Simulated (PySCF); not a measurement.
Exercise with solution: oscillator strength and radiative lifetime

Ga(H)2(F)(MeCN) (C₂H₅FGaN), SMILES C(#N)C.[F][GaH2] (of its parts, which are bonded in the computed structure), neutral, multiplicity 1.

Coordinates come from a ωB97X-D3(BJ)/def2-SVP optimisation. The structure was generated by enumeration; whether it is a known compound was not checked.

PySCF 2.14.0 with TDDFT-PBE/def2-SVPD puts the first singlet state with f over 0.02 at 4.59 eV (vertical), with the transition dipole (0.449, -0.005, 0.448) in atomic units.

Find the oscillator strength, the wavelength and the radiative lifetime that this transition would have in vacuum if emission retraced absorption.


|μ|² = 0.4023 au, so |μ| = 1.61 D. ΔE = 4.59/27.211 = 0.1687 hartree. f = (2/3) ΔE |μ|² = 0.045 (the program prints 0.045).
λ = 1239.84/4.59 = 270 nm; ν = 37021 cm⁻¹.
Einstein's coefficient A = 0.6670 ν² f s⁻¹ (ν in cm⁻¹) = 4.1e7 s⁻¹, so τ = 1/A = 24 ns. This state is S2; the lower singlet has f = 0.000. The figure is the radiative limit of this one transition; relaxation, internal conversion, crossing to triplets and a medium change what is measured.
